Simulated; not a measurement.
Values are calculated unless marked as measured or tabulated.
Polarisability of the seaborgium ion Sg3+, [Rn] 5f14 6d3, at imaginary frequency. Code: a radial shooting solver on a logarithmic mesh with Libxc functionals. Model: scalar-relativistic Kohn-Sham, LDA (Slater exchange, Perdew-Wang correlation), spin-polarised, spherical densities, finite nucleus; open shells are filled with parallel spins first (spin-orbit coupling, left out, can overturn this in heavy ions); Fermi nuclear charge, rms radius 5.97 fm (estimated from 0.836 A^(1/3) + 0.57 fm). Response by self-consistent Sternheimer equations with the Hartree and adiabatic LDA kernel, the relativistic mass of each level held fixed and spin-orbit coupling left out.

w (hartree)  alpha1(iw) (bohr^3)
0.00266                    10.72
0.0143                     10.71
0.0360                     10.67
0.0697                     10.54
0.118                      10.24
0.186                      9.668
0.280                      8.766
0.413                      7.587
0.605                      6.252
0.892                      4.864
1.35                       3.506
2.12                       2.265
3.59                       1.244
6.94                      0.5165
17.5                      0.1210

Static values: alpha1 = 10.72 bohr^3 (1.588 angstrom^3; uncoupled 16.70). C6 = 72.62, triple-dipole C9 = 501.6 atomic units. One-pole (London) frequency 4 C6 / (3 alpha1^2) = 0.843 hartree, against 1.113 for minus the highest occupied eigenvalue.

The run behind this needed 2.6 s of wall time on one thread (processor not recorded).
